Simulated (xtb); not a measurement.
C₂H₄N (SMILES [CH-]1CN1), charge -1, singlet, at a GFN2-xTB geometry, atoms displaced at random by about 0.06 Å a coordinate; GFN2-xTB (xtb 6.7.1).

xtb was given this input:
```
$ xtb mol.xyz --gfn 2 --chrg -1 --uhf 0 --opt --json

# file mol.xyz
7

C     -0.12347981    -0.51027580     0.76520176
N      0.04351780     0.95593366     0.04073976
C     -0.03680829    -0.35833736    -0.72213921
H      0.86613705     1.29327636    -0.18460692
H     -0.99674020    -0.48627787    -1.31718445
H      0.93608201    -0.75775015     1.32317184
H      0.80443104    -0.71706757    -1.19220933
```

Task: Write the output that xtb gives for this input, abridged.

Result: 
```
   ID    Z sym.   atoms
    1    6 C      1, 3
    2    7 N      2
    3    1 H      4-7

           -------------------------------------------------
          |                Calculation Setup                |
           -------------------------------------------------

           -------------------------------------------------
          |                 G F N 2 - x T B                 |
           -------------------------------------------------

          ...................................................
          :                      SETUP                      :
          :.................................................:
          :  # basis functions                  16          :
          :  # atomic orbitals                  16          :
          :  # shells                           10          :
          :  # electrons                        18          :
          :  max. iterations                   250          :
          :  Hamiltonian                  GFN2-xTB          :
          :  restarted?                      false          :
          :  GBSA solvation                  false          :
          :  PC potential                    false          :
          :  electronic temp.          300.0000000     K    :
          :  accuracy                    1.0000000          :
          :  -> integral cutoff          0.2500000E+02      :
          :  -> integral neglect         0.1000000E-07      :
          :  -> SCF convergence          0.1000000E-05 Eh   :
          :  -> wf. convergence          0.1000000E-03 e    :
          :  Broyden damping             0.4000000          :
          :  net charge                         -1          :
          :  unpaired electrons                  0          :
          ...................................................

 iter      E             dE          RMSdq      gap      omega  full diag
   1     -9.3248040 -0.932480E+01  0.447E+00    5.81       0.0  T
   2     -9.3603403 -0.355363E-01  0.332E+00    5.26       1.0  T
   3     -9.3674139 -0.707360E-02  0.164E+00    5.49       1.0  T
   4     -9.3681579 -0.743962E-03  0.411E-01    5.47       1.0  T
   5     -9.3682491 -0.911891E-04  0.123E-01    5.51       1.0  T
   6     -9.3682514 -0.232776E-05  0.408E-02    5.52       1.0  T
   7     -9.3682572 -0.577090E-05  0.287E-02    5.52       1.3  T
   8     -9.3682605 -0.329597E-05  0.790E-03    5.52       4.8  T
   9     -9.3682605 -0.673181E-07  0.172E-03    5.52      22.0  T
  10     -9.3682605 -0.115027E-07  0.694E-04    5.52      54.5  T
  11     -9.3682605 -0.160105E-08  0.415E-05    5.52     910.2  T

   *** convergence criteria satisfied after 11 iterations ***

         :::::::::::::::::::::::::::::::::::::::::::::::::::::
         ::                     SUMMARY                     ::
         :::::::::::::::::::::::::::::::::::::::::::::::::::::
         :: total energy              -9.257128331141 Eh    ::
         :: gradient norm              0.220175181452 Eh/a0 ::
         :: HOMO-LUMO gap              5.523041423133 eV    ::
         ::.................................................::
         :: SCC energy                -9.368260357241 Eh    ::
         :: -> isotropic ES            0.154260940785 Eh    ::
         :: -> anisotropic ES          0.000190737863 Eh    ::
         :: -> anisotropic XC          0.008005610593 Eh    ::
         :: -> dispersion             -0.003458183616 Eh    ::
         :: repulsion energy           0.111132026101 Eh    ::
         :: add. restraining           0.000000000000 Eh    ::
         :: total charge              -1.000000000000 e     ::
         :::::::::::::::::::::::::::::::::::::::::::::::::::::

      -----------------------------------------------------------
     |                   =====================                   |
     |                        A N C O P T                        |
     |                   =====================                   |
[...]
 * total energy  :    -9.2571283 Eh     change       -0.3604228E-11 Eh
 * total energy  :    -9.2850078 Eh     change       -0.2787951E-01 Eh
 * total energy  :    -9.2887505 Eh     change       -0.3742694E-02 Eh
 * total energy  :    -9.2900744 Eh     change       -0.1323819E-02 Eh
 * total energy  :    -9.2904845 Eh     change       -0.4101783E-03 Eh
 * total energy  :    -9.2905817 Eh     change       -0.9712313E-04 Eh
 * total energy  :    -9.2905993 Eh     change       -0.1762209E-04 Eh
 * total energy  :    -9.2906075 Eh     change       -0.8237625E-05 Eh
 * total energy  :    -9.2906105 Eh     change       -0.3027001E-05 Eh
   *** GEOMETRY OPTIMIZATION CONVERGED AFTER 9 ITERATIONS ***
         :: total energy              -9.290610539899 Eh    ::
[...]
           -------------------------------------------------

    * Orbital Energies and Occupations

         #    Occupation            Energy/Eh            Energy/eV
      -------------------------------------------------------------
         1        2.0000           -0.3826540             -10.4125
         2        2.0000           -0.3287461              -8.9456
         3        2.0000           -0.3048815              -8.2962
         4        2.0000           -0.2741743              -7.4607
         5        2.0000           -0.2345167              -6.3815
         6        2.0000           -0.1803923              -4.9087
         7        2.0000           -0.1624341              -4.4201
         8        2.0000           -0.1218577              -3.3159
         9        2.0000           -0.0532605              -1.4493 (HOMO)
        10                          0.2016585               5.4874 (LUMO)
        11                          0.2776575               7.5554
        12                          0.3303802               8.9901
        13                          0.3616876               9.8420
        14                          0.4529097              12.3243
        15                          0.4726214              12.8607
        16                          0.5559909              15.1293
      -------------------------------------------------------------
                  HL-Gap            0.2549191 Eh            6.9367 eV
             Fermi-level            0.0741990 Eh            2.0191 eV

     #   Z          covCN         q      C6AA      α(0)
     1   6 C        2.791    -0.269    35.366     9.742
     2   7 N        2.669    -0.381    29.841     8.113
     3   6 C        3.729     0.051    19.816     6.355
     4   1 H        0.859     0.017     2.803     2.623
     5   1 H        0.923    -0.095     5.393     3.632
     6   1 H        0.910    -0.192    10.243     5.006
     7   1 H        0.921    -0.130     6.742     4.061

 Mol. C6AA /au·bohr⁶  :        656.144412
 Mol. C8AA /au·bohr⁸  :      13329.473394
 Mol. α(0) /au        :         39.531186

Wiberg/Mayer (AO) data.
largest (>0.10) Wiberg bond orders for each atom

 ---------------------------------------------------------------------------
     #   Z sym  total        # sym  WBO       # sym  WBO       # sym  WBO
 ---------------------------------------------------------------------------
     1   6 C    2.868 --     3 C    0.975     6 H    0.945     2 N    0.905
     2   7 N    2.888 --     3 C    0.983     4 H    0.977     1 C    0.905
     3   6 C    3.877 --     2 N    0.983     1 C    0.975     5 H    0.967
                             7 H    0.950
     4   1 H    1.000 --     2 N    0.977
     5   1 H    0.991 --     3 C    0.967
     6   1 H    0.963 --     1 C    0.945
     7   1 H    0.983 --     3 C    0.950
 ---------------------------------------------------------------------------

Topologies differ in total number of bonds
Writing topology from bond orders to xtbtopo.mol

molecular dipole:
                 x           y           z       tot (Debye)
 q only:       -0.257       0.091      -0.370
   full:        0.673       0.111      -0.954       2.981
molecular quadrupole (traceless):
                xx          xy          yy          xz          yz          zz
 q only:        1.125       0.821       0.269      -0.843       0.400      -1.394
  q+dip:        2.925       0.932      -1.196       0.614       1.079      -1.729
   full:        2.395       1.100      -0.679       0.864       1.236      -1.716

optimized geometry written to: xtbopt.xyz

           -------------------------------------------------
          | TOTAL ENERGY               -9.290610539899 Eh   |
          | GRADIENT NORM               0.000664064669 Eh/α |
          | HOMO-LUMO GAP               6.936700443768 eV   |
           -------------------------------------------------

normal termination of xtb
```
